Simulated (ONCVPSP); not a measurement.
# PW91 ONCV dataset for zirconium, scalar-relativistic all-electron reference.

ONCVPSP 4.0.1 was run on this input:

```
# ATOM AND REFERENCE CONFIGURATION
# atsym  z   nc   nv     iexc    psfile
  Zr 40.00    6    3  -109134      upf
#
#   n    l    f
    1    0    2.00
    2    0    2.00
    2    1    6.00
    3    0    2.00
    3    1    6.00
    3    2   10.00
    4    0    2.00
    4    1    6.00
    4    2    2.00
#
# PSEUDOPOTENTIAL AND OPTIMIZATION
# lmax
    2
#
#   l,   rc,      ep,       ncon, nbas, qcut
    0    1.40    0.00    4    8    4.10
    1    1.80    0.00    3    6    8.10
    2    2.15    0.00    4    9    6.80
#
# LOCAL POTENTIAL
# lloc, lpopt,  rc(5),   dvloc0
    4    5    1.35    0.00
#
# VANDERBILT-KLEINMAN-BYLANDER PROJECTORs
# l, nproj, debl
    0    2    3.00
    1    2    3.20
    2    2    2.90
#
# MODEL CORE CHARGE
# icmod, fcfact, rcfact
    1    0.55    0.00
#
# LOG DERIVATIVE ANALYSIS
# epsh1, epsh2, depsh
   -4.00    5.00    0.02
#
# OUTPUT GRID
# rlmax, drl
    6.00    0.01
#
# TEST CONFIGURATIONS
# ncnf
    4
# nvcnf
#   n    l    f
    4
    4    0    2.00
    4    1    6.00
    4    2    2.00
    5    0    2.00
#
    4
    4    0    2.00
    4    1    6.00
    4    2    2.00
    5    0    1.00
#
    3
    4    0    2.00
    4    1    6.00
    4    2    1.00
#
    4
    4    0    2.00
    4    1    5.00
    4    2    2.00
    5    0    2.00
#
```

Command:

```bash
oncvpsp.x < Zr.dat > Zr.out
```

The program printed (shortened: citation, most of the input echo, consistency checks and plot data are left out):

```
ONCVPSP  (Optimized Norm-Conservinng Vanderbilt PSeudopotential)
scalar-relativistic version 4.0.1

#   n    l    f        energy (Ha)
    1    0    2.00    -6.5570318E+02
    2    0    2.00    -9.1317851E+01
    2    1    6.00    -8.1501048E+01
    3    0    2.00    -1.5411748E+01
    3    1    6.00    -1.2213295E+01
    3    2   10.00    -6.9609358E+00
    4    0    2.00    -2.5382127E+00
    4    1    6.00    -1.7268273E+00
    4    2    2.00    -6.3762393E-01

Reference configufation results
  iterations    23
  all-electron total energy (Ha)   -3.59844708D+03

Begin loop to  construct optimized pseudo wave functions
and semi-local pseudopoentials for all angular momenta

   Wellstate for l =  0  n =  6
     eigenvalue =   0.4618
     asymptotic potential =   0.9618
     half-point radius =  3.5760

Calculating optimized projector #   1

 for l=   0

    Fraction of norm inside rc  0.709779
    Optimizing pswf for qcut=   4.09 a_B^-1,  ecut=   8.35 Ha
    Residual kinetic energy error=  4.55D-02 Ha

    Energy error per electron        Cutoff
         Ha          eV             Ha
         0.01000     0.27211       38.15
         0.00100     0.02721       84.54
         0.00010     0.00272       97.82
         0.00001     0.00027      153.10

Calculating optimized projector #   2

 for l=   0

    Fraction of norm inside rc  0.038471
    Optimizing pswf for qcut=   4.09 a_B^-1,  ecut=   8.35 Ha
    Residual kinetic energy error=  1.58D-02 Ha

    Energy error per electron        Cutoff
         Ha          eV             Ha
         0.01000     0.27211        9.70
         0.00100     0.02721       26.81
         0.00010     0.00272       73.33
         0.00001     0.00027       93.47

   Wellstate for l =  1  n =  6
     eigenvalue =   1.4732
     asymptotic potential =   1.9732
     half-point radius =  3.0488

Calculating optimized projector #   1

 for l=   1

    Fraction of norm inside rc  0.826616
    Optimizing pswf for qcut=   8.10 a_B^-1,  ecut=  32.79 Ha
    Residual kinetic energy error=  4.63D-07 Ha

    Energy error per electron        Cutoff
         Ha          eV             Ha
         0.01000     0.27211        7.58
         0.00100     0.02721       18.68
         0.00010     0.00272       23.94
         0.00001     0.00027       27.78

Calculating optimized projector #   2

 for l=   1

    Fraction of norm inside rc  0.072725
    Optimizing pswf for qcut=   8.10 a_B^-1,  ecut=  32.79 Ha
    Residual kinetic energy error=  3.68D-07 Ha

    Energy error per electron        Cutoff
         Ha          eV             Ha
         0.01000     0.27211        7.52
         0.00100     0.02721       18.50
         0.00010     0.00272       24.65
         0.00001     0.00027       28.60

   Wellstate for l =  2  n =  7
     eigenvalue =   2.2624
     asymptotic potential =   2.7624
     half-point radius =  4.3479

Calculating optimized projector #   1

 for l=   2

    Fraction of norm inside rc  0.635118
    Optimizing pswf for qcut=   6.81 a_B^-1,  ecut=  23.17 Ha
    Residual kinetic energy error=  3.52D-07 Ha

    Energy error per electron        Cutoff
         Ha          eV             Ha
         0.01000     0.27211       10.83
         0.00100     0.02721       14.58
         0.00010     0.00272       17.68
         0.00001     0.00027       20.02

Calculating optimized projector #   2

 for l=   2

    Fraction of norm inside rc  0.112929
    Optimizing pswf for qcut=   6.81 a_B^-1,  ecut=  23.17 Ha
    Residual kinetic energy error=  5.61D-06 Ha

    Energy error per electron        Cutoff
         Ha          eV             Ha
         0.01000     0.27211       12.88
         0.00100     0.02721       16.64
         0.00010     0.00272       19.79
         0.00001     0.00027       22.89

Construct Vanderbilt / Kleinmman-Bylander projectors

B matrix Hermiticity error, ll=   0
   1   2   -2.6620E-04

  Orthonormal projector coefficients  1.3262E+01  5.0379E+00

B matrix Hermiticity error, ll=   1
   1   2   -2.5696E-04

  Orthonormal projector coefficients  5.8941E+00  9.0239E-01

B matrix Hermiticity error, ll=   2
   1   2    1.3223E-04

  Orthonormal projector coefficients  4.0739E+00  8.0676E-01

Model core correction analysis
  based on d2Exc/dn_idn_j

d2excae - all-electron derivatives

   -3.327396D-02   -2.943707D-02   -1.554574D-02
   -2.947645D-02   -2.784475D-02   -1.696937D-02
   -1.580429D-02   -1.731066D-02   -1.438532D-02

d2excps - pseudofunction derivatives with no core correction

   -4.089315D-02   -3.278267D-02   -1.650152D-02
   -3.282283D-02   -3.065284D-02   -1.795695D-02
   -1.676064D-02   -1.829888D-02   -1.485611D-02

rms 2nd derivative error    3.202958E-03

Polynomial model core charge

d2excps - pseudofunction derivatives with core correction

   -3.011445D-02   -2.809356D-02   -1.566824D-02
   -2.813287D-02   -2.766195D-02   -1.734277D-02
   -1.592673D-02   -1.768399D-02   -1.476262D-02

rms 2nd derivative error    1.250658E-03

Pseudoatom total energy  -46.502441

Diagnostic tests using Vanderbilt-Kleinman-Bylander pseudopotentials
  1 or more projectors used as specified by nproj input data

   l    rcore       rmatch      e in        delta e   norm test  slope test

   0   1.4040563   1.4466865  -2.5382127  -0.0000159   1.0001168   1.0001365
   0   1.4040563   1.4466865   0.4617873   0.0000112   1.0004159   1.0004159

   1   1.8050936   1.8599001  -1.7268273  -0.0000062   1.0000848   1.0000940
   1   1.8050936   1.8599001   1.4731727   0.0000772   1.0002229   1.0002229

   2   2.1599274   2.2255074  -0.6376239   0.0000007   1.0000369   1.0000481
   2   2.1599274   2.2255074   2.2623761   0.0000539   1.0001338   1.0001338

 Testing for bound ghosts
   n   l    E NL Schr. Eq   E Basis Diag.   E Cutoff

   1   0       -2.538229       -2.538122    133.06

   2   1       -1.726834       -1.726813     47.66

   3   2       -0.637623       -0.636889     94.96

 Testing for highly-localized positive-energy ghosts
       l    <radius>/rc     E Basis Diag.   E Cutoff

       0        0.743109        7.975780    133.06  WARNING - GHOST(+)

Test configuration 0

   n   l     f        eae           eps        diff
   1   0  2.0000 -655.70318374
   2   0  2.0000  -91.31785064
   2   1  6.0000  -81.50104766
   3   0  2.0000  -15.41174753
   3   1  6.0000  -12.21329499
   3   2 10.0000   -6.96093579
   4   0  2.0000   -2.53821274   -2.53822863   -1.59D-05
   4   1  6.0000   -1.72682728   -1.72683350   -6.22D-06
   4   2  2.0000   -0.63762393   -0.63762325    6.83D-07

    Total energies and differences
      AE_ref= -3.59844708D+03  AE_tst= -3.59844708D+03  dif=  0.00D+00
      PS_ref= -4.65024407D+01  PS_tst= -4.65024407D+01  dif=  2.84D-14
      PSP excitation error= -2.84D-14

Test configuration 1

   n   l     f        eae           eps        diff
   1   0  2.0000 -655.16149517
   2   0  2.0000  -90.78165369
   2   1  6.0000  -80.96447899
   3   0  2.0000  -14.87551478
   3   1  6.0000  -11.67713299
   3   2 10.0000   -6.42514952
   4   0  2.0000   -2.00483443   -2.00341978    1.41D-03
   4   1  6.0000   -1.19440398   -1.19401967    3.84D-04
   4   2  2.0000   -0.13379471   -0.13396875   -1.74D-04
   5   0  2.0000   -0.16480229   -0.16471412    8.82D-05

    Total energies and differences
      AE_ref= -3.59844708D+03  AE_tst= -3.59918826D+03  dif= -7.41D-01
      PS_ref= -4.65024407D+01  PS_tst= -4.72435764D+01  dif= -7.41D-01
      PSP excitation error= -4.51D-05

Test configuration 2

   n   l     f        eae           eps        diff
   1   0  2.0000 -655.40998498
   2   0  2.0000  -91.02775113
   2   1  6.0000  -81.21074152
   3   0  2.0000  -15.12180042
   3   1  6.0000  -11.92339312
   3   2 10.0000   -6.67123800
   4   0  2.0000   -2.25079002   -2.24993789    8.52D-04
   4   1  6.0000   -1.44050975   -1.44026672    2.43D-04
   4   2  2.0000   -0.36885655   -0.36894631   -8.98D-05
   5   0  1.0000   -0.36745300   -0.36736545    8.76D-05

    Total energies and differences
      AE_ref= -3.59844708D+03  AE_tst= -3.59892404D+03  dif= -4.77D-01
      PS_ref= -4.65024407D+01  PS_tst= -4.69794092D+01  dif= -4.77D-01
      PSP excitation error=  9.00D-06

Test configuration 3

   n   l     f        eae           eps        diff
   1   0  2.0000 -656.18663778
   2   0  2.0000  -91.80901045
   2   1  6.0000  -81.99166596
   3   0  2.0000  -15.89717205
   3   1  6.0000  -12.69866891
   3   2 10.0000   -7.44708468
   4   0  2.0000   -3.00037043   -2.99889116    1.48D-03
   4   1  6.0000   -2.17752824   -2.17674888    7.79D-04
   4   2  1.0000   -1.03908991   -1.03873141    3.58D-04

    Total energies and differences
      AE_ref= -3.59844708D+03  AE_tst= -3.59761336D+03  dif=  8.34D-01
      PS_ref= -4.65024407D+01  PS_tst= -4.56688544D+01  dif=  8.34D-01
      PSP excitation error=  1.38D-04

Test configuration 4

   n   l     f        eae           eps        diff
   1   0  2.0000 -655.68704954
   2   0  2.0000  -91.28903528
   2   1  6.0000  -81.47399964
   3   0  2.0000  -15.37388147
   3   1  6.0000  -12.17537277
   3   2 10.0000   -6.92258743
   4   0  2.0000   -2.44377794   -2.44438622   -6.08D-04
   4   1  5.0000   -1.61691390   -1.61751521   -6.01D-04
   4   2  2.0000   -0.48863527   -0.48826610    3.69D-04
   5   0  2.0000   -0.42064021   -0.42066813   -2.79D-05

    Total energies and differences
      AE_ref= -3.59844708D+03  AE_tst= -3.59779018D+03  dif=  6.57D-01
      PS_ref= -4.65024407D+01  PS_tst= -4.58448784D+01  dif=  6.58D-01
      PSP excitation error= -6.61D-04
```

The run took about 3.6 s on one core of a shared server CPU.
